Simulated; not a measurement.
Computed with an electronic-structure code on PBE0-D4/def2-TZVP structures; ΔE is electronic, products minus reactants. CBS: MP2 limit from def2 TZ/QZ plus the TZ coupled-cluster correction, frozen cores. This one scheme is used for every species. Functionals use def2-TZVPP. For Sc outer-core shells are correlated without core-valence functions, which leaves a few kJ/mol of doubt a bond. Scalar relativity is left out up to krypton. Each species was taken in one conformer, which may not be the lowest.

Reaction (ligand exchange at the Sc–O bond): `C[O][Sc]([CH3])[O][SiH3]` + HCl → `[CH3][Sc]([Cl])[O][SiH3]` + CH₃OH

`C[O][Sc]([CH3])[O][SiH3]`:

Cartesian coordinates in Å:
```
C -0.536 2.861 -1.203
O -0.026 1.683 -0.676
Sc 0.440 0.033 0.032
C 2.569 -0.326 0.441
O -0.775 -1.371 0.444
Si -1.868 -2.528 0.778
H -0.082 3.080 -2.177
H -0.325 3.707 -0.539
H -1.622 2.799 -1.340
H 2.926 -1.231 -0.068
H 2.742 -0.499 1.513
H 3.225 0.497 0.139
H -1.197 -3.781 1.222
H -2.686 -2.841 -0.428
H -2.788 -2.083 1.862
```

HCl:

Z-matrix (Å, degrees):
```
Cl
H 1 1.279
```

`[CH3][Sc]([Cl])[O][SiH3]`:

Cartesian coordinates in Å:
```
C 0.254 -2.332 -0.447
Sc -1.020 -0.712 0.209
Cl -3.165 -1.188 0.939
O -0.211 0.973 0.191
Si 0.495 2.449 0.193
H 0.953 -2.622 0.350
H -0.324 -3.228 -0.705
H 0.868 -2.064 -1.315
H 1.294 2.633 -1.047
H 1.395 2.576 1.370
H -0.539 3.516 0.260
```

CH₃OH:

Z-matrix (Å, degrees):
```
C
O 1 1.409
H 1 1.097 2 112.4
H 1 1.090 2 107.0 3 -118.5
H 1 1.097 2 112.4 3 123.0
H 2 0.959 1 108.5 3 -61.6
```

```csv
level,ΔE (kJ/mol),difference from CCSD(T)/CBS
B97M-V,-42.9,-5.1
PBE0-D4,-44.3,-6.5
BHLYP-D4,-45.2,-7.4
CAM-B3LYP-D4,-35.9,1.9
B2PLYP,-37.8,0.0
BHLYP,-45.9,-8.1
MP2/def2-SVP,-18.4,19.4
CCSD/def2-SVP,-20.3,17.5
SCS-MP2/def2-QZVPP,-37.5,0.3
HF/CBS(def2),-56.3,-18.5
CCSD(T)/CBS,-37.8,0
```

Largest T1 diagnostic among the species: 0.015.

At CCSD(T), def2-SVP lies +19.7 kJ/mol from the extrapolated value and def2-TZVPP +1.8 kJ/mol. From PBE to PBE0 (25 % exact exchange), in def2-TZVPP and without D4, ΔE moves by −6.7 kJ/mol. Leaving LDA and LC-ωPBE aside and taking each functional with its dispersion term where it has one, the values, not all of them listed here, spread over 14.4 kJ/mol, from r2SCAN0-D4 to BLYP-D4. LDA lies +8.5 kJ/mol from PBE without D4.

CCSD(T)/CBS has its own doubt, a few kJ/mol and more with outer-core shells, so smaller differences from it don't rank the levels.

Wall-clock times of runs on species here (2 to 15 atoms): CCSD(T)/def2-SVP single point (4 runs), 0.1 to 9 s each on 2 threads, plus one NVIDIA H100 GPU for 2 of the runs; PBE0-D4/def2-TZVPP single point (4 runs), 0.2 to 9.6 s each on 2 threads, plus one NVIDIA H100 GPU for 2 of the runs; LC-wPBE/def2-TZVPP single point (2 runs), 3.2 to 20 s each on one NVIDIA H100 GPU, with 2 threads; PBE0-D4/def2-TZVP vibrational analysis (4 runs), 1.5 s to 3.6 min each on 2 threads, plus one NVIDIA H100 GPU for 2 of the runs. The processor was AMD EPYC 7R13 (where recorded). Some hosts and some GPUs were shared with other jobs. The program was a development build.
